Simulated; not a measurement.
Results of a calculation; reference values are marked as such.
All-electron atom: No in [Rn] 5f14 7s2. Code: a radial shooting solver on a logarithmic mesh with Libxc functionals. Model: Dirac Kohn-Sham, B86b exchange with PBE correlation, spin-unpolarised, spherical densities, finite nucleus; Fermi nuclear charge, rms radius 5.9 fm (estimated from 0.836 A^(1/3) + 0.57 fm).

Radial electron density D(r) = 4 pi r^2 rho(r):

| r (bohr) | D(r) (e/bohr) |
|---|---|
| 0.0009338 | 37.97 |
| 0.001105 | 46.08 |
| 0.001296 | 55.05 |
| 0.001521 | 65.27 |
| 0.001785 | 76.73 |
| 0.002095 | 89.33 |
| 0.002458 | 102.8 |
| 0.002885 | 116.8 |
| 0.003386 | 130.8 |
| 0.003973 | 143.9 |
| 0.0047 | 155.7 |
| 0.005515 | 164.1 |
| 0.006472 | 168.7 |
| 0.007595 | 169.2 |
| 0.008913 | 165.6 |
| 0.01046 | 159.0 |
| 0.01227 | 151.6 |
| 0.0144 | 146.5 |
| 0.0169 | 146.8 |
| 0.02 | 155.0 |
| 0.02347 | 169.6 |
| 0.02754 | 186.8 |
| 0.03232 | 199.6 |
| 0.03792 | 201.8 |
| 0.0445 | 191.8 |
| 0.05222 | 175.9 |
| 0.06129 | 165.7 |
| 0.07192 | 170.7 |
| 0.08508 | 188.8 |
| 0.09984 | 201.3 |
| 0.1172 | 192.3 |
| 0.1375 | 163.6 |
| 0.1613 | 137.5 |
| 0.1893 | 134.2 |
| 0.2222 | 147.5 |
| 0.2607 | 150.4 |
| 0.306 | 126.6 |
| 0.362 | 87.55 |
| 0.4248 | 62.17 |
| 0.4985 | 55.28 |
| 0.585 | 54.99 |
| 0.6865 | 50.07 |
| 0.8056 | 40.26 |
| 0.9453 | 30.24 |
| 1.109 | 22.30 |
| 1.302 | 16.01 |
| 1.54 | 10.51 |
| 1.807 | 6.407 |
| 2.121 | 3.635 |
| 2.489 | 2.055 |
| 2.921 | 1.264 |
| 3.427 | 0.8587 |
| 4.022 | 0.5893 |
| 4.72 | 0.3672 |
| 5.539 | 0.1944 |
| 6.552 | 0.08067 |
| 7.689 | 0.02776 |
| 9.023 | 0.007377 |
| 10.59 | 0.001457 |
| 12.43 | 0.0002056 |

D(r) has 5 maxima, at r = 0.00712, 0.0361, 0.102, 0.247, 0.549 bohr, and minima at 0.0155, 0.0633, 0.178, 0.515 bohr, inside which lie 2.13, 10.74, 30.25, 64.26 electrons.

The calculation behind this took 0.24 s of wall time on one thread (processor not recorded).
